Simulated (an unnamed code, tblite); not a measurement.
Cost and result up the ladder for Cu(IMe)(CN) (C₆H₈CuN₃) (18 atoms). Total charge 0; singlet. Geometry: PBE-D4/def2-SVP.

Cartesian coordinates in Å:
```
Cu -0.1815 -0.6365 1.9920
C -0.0190 -0.0593 0.1941
N 1.1299 0.1588 -0.5188
C 2.4628 -0.0302 0.0326
C 0.8531 0.5732 -1.8122
C -0.5136 0.6200 -1.9224
N -1.0214 0.2317 -0.6925
C -2.4351 0.1395 -0.3617
H 3.0135 -0.8090 -0.5313
H 3.0363 0.9174 0.0037
H 2.3493 -0.3549 1.0842
H 1.6366 0.7991 -2.5420
H -1.1530 0.8950 -2.7668
H -2.5138 -0.2025 0.6876
H -2.9258 1.1281 -0.4602
H -2.9449 -0.5899 -1.0219
C -0.3380 -1.2084 3.7590
N -0.4354 -1.5722 4.8765
```

The unnamed code on 2 threads of AMD EPYC 7R13 on a shared host and a share (18 GiB) of an NVIDIA H100 80GB HBM3; xTB runs through tblite on one thread. Times are rough, summed over both states, and most runs start from the orbitals of an earlier one. PBE0-D4/def2-TZVP serves as the yardstick here, not as an exact answer. The other state is a triplet.

The xTB rows come from tblite.

xTB has no spin-polarisation term.

| level | functions | wall time | vertical triplet (eV) | difference from PBE0-D4/def2-TZVP (eV) |
| --- | --- | --- | --- | --- |
| GFN1-xTB | 61 | - | 3.34 | -0.83 |
| GFN2-xTB | 53 | - | 2.89 | -1.29 |
| PBE-D4/def2-TZVP | 372 | 16 s | 4.07 | -0.11 |
| r2SCAN-D4/def2-TZVP | 372 | 16 s | 4.03 | -0.14 |
| PBE0-D4/def2-TZVP (with forces) | 372 | 29 s | 4.17 | 0.00 |
